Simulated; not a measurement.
Strength of the Ge–H bond: GeH2(GeH3)(OH) → GeH(GeH3)(OH) + H

Species: GeH2(GeH3)(OH), singlet; GeH(GeH3)(OH), doublet; H atom, doublet. 

Shapes, held fixed at every level: PBE0-D4/def2-TZVP. Flexible molecules stand in one conformer, not always the lowest. Programs: an electronic-structure code. The zero-point and thermal change to 298 K, harmonic and unscaled (PBE0-D4/def2-TZVP), is -17.4 kJ/mol.

```json
{"level": "SPW92/def2-TZVPP", "kind": "LDA", "ΔH(298 K) (kJ/mol)": "+356.5", "less CCSD(T)/def2-TZVPP": "+14.4", "core time (sum over the molecules)": "15 s"}
{"level": "PBE-D4/def2-TZVPP", "kind": "GGA", "ΔH(298 K) (kJ/mol)": "+316.7", "less CCSD(T)/def2-TZVPP": "-25.4", "core time (sum over the molecules)": "27 s"}
{"level": "r2SCAN-D4/def2-TZVPP", "kind": "meta-GGA", "ΔH(298 K) (kJ/mol)": "+325.2", "less CCSD(T)/def2-TZVPP": "-16.9", "core time (sum over the molecules)": "62 s"}
{"level": "PBE0-D4/def2-TZVPP", "kind": "global hybrid", "ΔH(298 K) (kJ/mol)": "+324.4", "less CCSD(T)/def2-TZVPP": "-17.7", "core time (sum over the molecules)": "42 s"}
{"level": "r2SCAN0-D4/def2-TZVPP", "kind": "global hybrid", "ΔH(298 K) (kJ/mol)": "+328.3", "less CCSD(T)/def2-TZVPP": "-13.8", "core time (sum over the molecules)": "71 s"}
{"level": "MP2/def2-SVP", "kind": "perturbation theory", "ΔH(298 K) (kJ/mol)": "+322.5", "less CCSD(T)/def2-TZVPP": "-19.6", "core time (sum over the molecules)": "–"}
{"level": "CCSD/def2-TZVPP", "kind": "coupled cluster or CI", "ΔH(298 K) (kJ/mol)": "+341.8", "less CCSD(T)/def2-TZVPP": "-0.3", "core time (sum over the molecules)": "–"}
{"level": "CCSD(T)/def2-TZVPP", "kind": "coupled cluster or CI", "ΔH(298 K) (kJ/mol)": "+342.1", "less CCSD(T)/def2-TZVPP": "0.0", "core time (sum over the molecules)": "48 min"}
```

The highest level, CCSD(T)/def2-TZVPP, gives ΔH(298 K) = +342.1 kJ/mol; the levels span +316.7 to +356.5. The column of differences is taken from that level and isn't an error. No measured value is set beside it here. Open shells run unrestricted unless RO is named. Relativity is left out for Ge unless named. Correlated rows may include outer-core shells of Ge, which these sets cover unevenly. Core time is wall time times threads, on shared x86 and Arm servers, and rough.

Run times: 23 timed runs behind this (inputs of 8 to 11 atoms) took 1.2 s to 7 min of wall time each (median 4.4 s), on 4 threads of Intel Xeon 6975P-C or Intel Xeon Platinum 8488C (where recorded). For example: PBE-D4/def2-TZVPP single point (3 runs), 1.9 to 2.2 s each; r2SCAN-D4/def2-TZVPP single point (3 runs), 3.1 to 4.4 s each; CCSD(T)/def2-SVP single point (3 runs), 6.5 to 13 s each; CCSD(T)/def2-TZVPP single point (3 runs), 2.1 to 7 min each. The times give a sense of scale, and aren't a controlled comparison. Some hosts were shared with other jobs. The program was a development build.
